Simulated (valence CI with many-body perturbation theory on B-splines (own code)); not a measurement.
Questions on Fr LIV

Computed by relativistic CI+MBPT: six valence electrons over a frozen Dirac-Fock core [Ar] 3d10, radial functions for each j: 9 s, 9 p, 8 d, 6 f, 3 g, 1 h, with the one-electron correlation potential Σ1 (screened to all orders), the two-electron term Σ2, the three-electron term Σ3, Breit, model QED; selected single and double excitations, second order for the rest, scaled by the run's own slope (own B-spline code, finite nucleus).

The last digits are not significant, and no measured levels were compared; by estimate large intervals hold to a few tenths of a per cent, small ones and those within an open d or f shell to about a per cent. Among the levels kept, up to 620 cm⁻¹ of a level comes from second order outside the variational space, and about a tenth of that is noise between levels of different J, which matters for small intervals.

Levels are named by their leading jj configuration (3d3/2^4 stands for four electrons in 3d with j = 3/2), which in mixed levels can hold well under half, so a name can repeat and another be missing.

Rates and lifetimes use the calculated energies. Strong lines usually hold to 10 to 20 %, long lifetimes can be off by a factor of two.

**Question.** What is the ground level?

**Answer.** (4s^2 4p1/2^2 4p3/2^2) J=2, composition 68 % 4s2 4p4 3P + 32 % 4s2 4p4 1D, g = 1.335.

**Question.** Where does the other parity begin?

**Answer.** At (4s^2 4p1/2^2 4p3/2 4d3/2) J=2, 1619.5 × 10³ cm⁻¹.

**Question.** Among levels below 3985.9 × 10³ cm⁻¹, which E1 lines absorb most strongly from the ground level?

**Answer.** to (4s^2 4p1/2 4p3/2^2 4d3/2) J=3 at 2.781 nm, f = 0.718; to (4s^2 4p1/2 4p3/2^2 4d3/2) J=2 at 2.770 nm, f = 0.583; to (4s^2 4p1/2^2 4p3/2 4d5/2) J=3 at 4.631 nm, f = 0.452.

**Question.** Name the longest-lived excited levels whose lifetime is computed, and their main decay.

**Answer.** (4s^2 4p1/2^2 4p3/2 4d3/2) J=0 at 1650.0 × 10³ cm⁻¹ lives 371 ms, mostly by M2 to (4s^2 4p1/2^2 4p3/2^2) J=2; (4s^2 4p1/2^2 4p3/2^2) J=0 at 90.78 × 10³ cm⁻¹ lives 124 ms, mostly by E2 to (4s^2 4p1/2^2 4p3/2^2) J=2; (4s^2 4p1/2^2 4p3/2 4d5/2) J=4 at 2015.2 × 10³ cm⁻¹ lives 1.84 μs, mostly by M1 to (4s^2 4p1/2^2 4p3/2 4d3/2) J=3.

**Question.** What is the ionisation energy?

**Answer.** 3191.5 eV; NIST lists 3190 ± 5 eV (theoretical).

The run behind this took 14 min (wall time) on one thread of Intel Xeon at 2.3 GHz. The host was shared, so the time is rough.
